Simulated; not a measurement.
Program: an electronic-structure code. Geometries: PBE0-D4/def2-TZVP. ΔE: electronic, gas phase. CCSD(T)/CBS adds triple-zeta CCSD(T) − MP2 to the extrapolated MP2 energy (def2 sets, frozen cores). DFT in def2-TZVPP. B3LYP here is the variant with VWN-RPA as its local correlation; programs differ in this. For Ti outer-core shells are correlated without core-valence functions, which leaves a few kJ/mol of doubt a bond. Scalar relativity is left out up to krypton. Each species was taken in one conformer, which may not be the lowest.

Reaction (substitution at a C–Si bond): `B[SiH](C)[SiH3]` + `[OH][Ti]([SH])([Cl])[Cl]` → `C[O][Ti]([SH])([Cl])[Cl]` + `B[SiH2][SiH3]`

```
             level  ΔE (eV)
           PBE0-D4     0.69
          B3LYP-D4     0.62
           ωB97X-V     0.65
              PBE0     0.68
     HF/def2-TZVPP     0.53
    MP2/def2-QZVPP     0.70
SCS-MP2/def2-QZVPP     0.64
    CCSD/CBS(def2)     0.69
```

(1) What does CCSD(T)/CBS give? (Estimate.)

Largest T1 diagnostic among the species: 0.026, so the coupled-cluster value is less sure than usual.

Answers

(1) The calculation gave: +0.68 eV. The listed levels differ from it by 0.01, -0.06, -0.03, 0.00, -0.15, 0.02, -0.04, 0.01 eV.

In def2-TZVPP, CCSD(T) changes the Hartree–Fock value by +0.10 eV (the triples alone add −0.01 eV) and MP2 changes it by +0.14 eV.

CCSD(T)/CBS has its own doubt, a few kJ/mol and more with outer-core shells, so smaller differences from it don't rank the levels.

Wall-clock times of runs on species here (7 to 13 atoms): PBE0-D4/def2-TZVPP single point (4 runs), 3.3 to 4.4 s each on 2 to 4 threads, plus one NVIDIA H100 GPU for one of the runs; PBE0-D4/def2-TZVP vibrational analysis (3 runs), 2 to 2.6 min each on 2 to 4 threads. They ran on various AMD EPYC and Arm Neoverse processors. The hosts and some GPUs were shared, and the program was a development build.
